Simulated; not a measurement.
C₁₈H₂₈N⁺, a doped nanocrystal cut from the lattice of diamond (N on an inner site). Total charge 1; singlet. Geometry PBE-D4/def2-SVP.

```
atom    x (Å)    y (Å)    z (Å)
  C1  -1.4058  -0.5103  -0.4284
  C2   1.6350  -2.5169  -0.0789
  C3  -2.5526   1.2598   0.9463
  C4   0.4943  -0.7306   1.2794
  C5  -1.9829   1.7087  -1.4684
  C6   1.0585  -0.2900  -1.1017
  C7  -0.1491   1.5262   0.2468
  C8   2.9029  -0.4473   0.6045
  C9  -2.4296  -0.2513   0.6864
 C10  -1.8623   0.1950  -1.7138
 C11  -3.0066   1.9690  -0.3453
 C12   0.6020  -2.2414   1.0268
 C13   1.1673  -1.8004  -1.3569
 N14  -0.0006  -0.0012  -0.0010
 C15   3.0093  -1.9641   0.3495
 C16  -1.1700   1.7891   1.3632
 C17   1.8640  -0.1851   1.7082
 C18  -0.6030   2.2343  -1.0380
 C19   2.4299   0.2562  -0.6790
 H20  -1.3002  -1.5927  -0.6049
 H21   1.7040  -3.6076  -0.2643
 H22  -3.2842   1.4418   1.7590
 H23  -0.2576  -0.5282   2.0589
 H24  -2.3026   2.2153  -2.4011
 H25   0.7063   0.2249  -2.0097
 H26   0.8469   1.8873   0.5489
 H27   3.8874  -0.0418   0.9127
 H28  -3.3964  -0.6673   0.3367
 H29  -2.1840  -0.8071   1.6132
 H30  -2.8475  -0.2372  -1.9839
 H31  -1.1943  -0.0279  -2.5695
 H32  -4.0089   1.6023  -0.6500
 H33  -3.1076   3.0598  -0.1661
 H34  -0.3816  -2.6930   0.7881
 H35   0.9188  -2.7045   1.9835
 H36   0.2182  -2.2263  -1.7391
 H37   1.9052  -1.9347  -2.1739
 H38   3.3595  -2.4816   1.2668
 H39   3.7645  -2.1665  -0.4383
 H40  -0.8436   1.3623   2.3325
 H41  -1.2019   2.8871   1.5165
 H42   2.1430  -0.7164   2.6410
 H43   1.8162   0.8883   1.9796
 H44   0.1435   2.1361  -1.8512
 H45  -0.6516   3.3179  -0.8067
 H46   3.1283   0.0516  -1.5160
 H47   2.4196   1.3582  -0.5624
```

B3LYP takes the VWN-RPA correlation. Single mean-field runs in def2-SVP, def2-TZVP are fitted with def2-universal-jkfit.

Q: Estimate the orbital energies around the gap (eV) with HF/STO-3G, PBE-D4/def2-SVP, B3LYP-D4/def2-TZVP, PBE0-D4/def2-SVP, r2SCAN0-D4/def2-TZVP.

A: 
```tsv
orbital	HF/STO-3G	PBE-D4/def2-SVP	B3LYP-D4/def2-TZVP	PBE0-D4/def2-SVP	r2SCAN0-D4/def2-TZVP
HOMO−9	-15.98	-11.93	-13.06	-13.36	-13.47
HOMO−8	-15.98	-11.93	-13.06	-13.36	-13.47
HOMO−7	-15.68	-11.58	-12.73	-13.00	-13.13
HOMO−6	-15.67	-11.56	-12.71	-12.98	-13.11
HOMO−5	-14.69	-10.91	-12.03	-12.27	-12.39
HOMO−4	-14.69	-10.91	-12.03	-12.27	-12.39
HOMO−3	-14.43	-10.78	-11.89	-12.12	-12.22
HOMO−2	-14.13	-10.46	-11.56	-11.78	-11.87
HOMO−1	-13.94	-10.35	-11.44	-11.66	-11.74
HOMO	-13.94	-10.35	-11.44	-11.66	-11.74
LUMO	7.32	-3.46	-3.20	-2.58	-2.57
LUMO+1	8.13	-2.73	-2.27	-1.67	-1.72
LUMO+2	8.13	-2.42	-2.24	-1.50	-1.65
LUMO+3	9.45	-2.33	-2.20	-1.43	-1.42
LUMO+4	9.81	-2.30	-2.14	-1.35	-1.39
LUMO+5	11.28	-2.30	-2.14	-1.34	-1.39
```

Time and hardware: 5 timed runs behind this (inputs of 47 atoms) took 3.4 to 9 s of wall time each (median 4.2 s), on one NVIDIA H100 GPU, with 2 threads of AMD EPYC 7R13. Among them: PBE0-D4/def2-SVP single point, 3.9 s; PBE-D4/def2-SVP single point, 4.2 s; B3LYP-D4/def2-TZVP single point, 8.5 s; r2SCAN0-D4/def2-TZVP single point, 9 s. Launch command: `dft run in.yaml --threads 2 --pin off --events-out ev --progress --plain --max-ram 32768MiB --backend cuda --devices 0, --max-vram 18GiB`. The times give a sense of scale, and aren't a controlled comparison. The hosts and some GPUs were shared with other jobs. The program was a development build.
